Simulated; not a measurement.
Results at the PBE0-D4/def2-TZVP geometry: HOMO–LUMO gap (PBE0/def2-TZVPP) 6.68 eV; size of the dipole moment (ωB97M-V/def2-TZVPP) 2.42 D; ideal-gas entropy at 298 K and 1 bar (rigid rotor, harmonic PBE0-D4/def2-TZVP) 302 J/(mol·K).

Each molecule was computed in one conformer, which needn't be the lowest.

Question: Which molecule gave them?
A. `NC[SeH]`
B. `[SiH3]OCCS`
C. `[NH2][AlH][SiH2]O`
D. `C=[N][GeH]([F])[Cl]`

Answer: A. The others give `C=[N][GeH]([F])[Cl]`: 6.37, 2.50, 348; `[NH2][AlH][SiH2]O`: 5.87, 2.13, 358; `[SiH3]OCCS`: 7.11, 0.96, 374.

Wall times of runs on species here: PBE0-D4/def2-TZVP vibrational analysis (4 runs), 76 s to 4.7 min each. They ran on 2 to 4 threads of various Arm Neoverse and Intel Xeon processors (where recorded). Some shared hosts; development build.
